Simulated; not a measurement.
1,2-elimination

Start structure (CH$_{7}$AlN$_{2}$O, closed shell), relaxed at PBE0-D4/def2-TZVP:

Al1  (-0.519, 0.866, 0.225)
N2  (0.807, -0.246, 0.599)
C3  (1.166, -1.466, -0.090)
N4  (-1.603, 0.568, -1.134)
H5  (-1.555, -0.206, -1.773)
O6  (-0.813, 2.262, 1.145)
H7  (1.422, -0.058, 1.375)
H8  (1.112, -2.349, 0.559)
H9  (2.177, -1.429, -0.516)
H10  (0.481, -1.645, -0.922)
H11  (-2.369, 1.175, -1.374)
H12  (-0.305, 2.528, 1.907)
(Å)

The step: CH₇AlN₂O ([CH3][NH][Al]([NH2])[OH]) → AlNH₂O ([NH][Al][OH]) + CH₅N ([CH3][NH2]) (still joined by a long Al–N bond); bonds formed: N2–H5; bonds broken: N4–H5; bonds weakened to dative contacts: Al1–N2. Computed with an electronic-structure code (basis: def2-TZVPP and def2-QZVPP); correlated methods freeze the cores. Extrapolation: Hartree–Fock as exp(−7.88 √X), correlation as X^−2.97. Energies below are by CCSD(T) at an estimated basis limit (MP2 extrapolated from triple and quadruple zeta, plus CCSD(T) − MP2 in triple zeta).

Q: What are the electronic barrier and the energy of the step, from the start structure to the end structure? (To be estimated.)

A: The calculation gives: Barrier 242.7 kJ/mol; step energy 216.2 kJ/mol (uphill); reverse barrier, their difference, 26.5 kJ/mol. Barrier and step energy count from the start structure, the reverse barrier from the end structure.

The saddle point: One imaginary mode of 1122i cm⁻¹.
| pair | start (Å) | saddle (Å) | end (Å) |
| --- | --- | --- | --- |
| N2–H5 | 3.35 | 1.21 | 1.03 |
| Al1–N2 | 1.77 | 1.94 | 2.00 |
| N4–H5 | 1.01 | 1.47 | 2.13 |

Zero-point energy (harmonic, PBE0-D4): ZPE is 244.7 kJ/mol at the start and 237.4 kJ/mol at the saddle, so the barrier goes from 242.7 to 235.4 kJ/mol.

No T1 diagnostic of these runs exceeds 0.017.

Labels in which every atom is bracketed show which atoms are joined, not bond orders.

For scale, one of the runs: CCSD(T)/def2-TZVPP, 264 basis functions, launched by `dft run in.yaml --threads 8 --pin off --events-out ev --progress --plain --max-ram 19148MiB`. Hardware: 8 CPU threads of an Intel Xeon 6975P-C, shared host. Wall time 24 s; peak host memory 7.1 GiB.
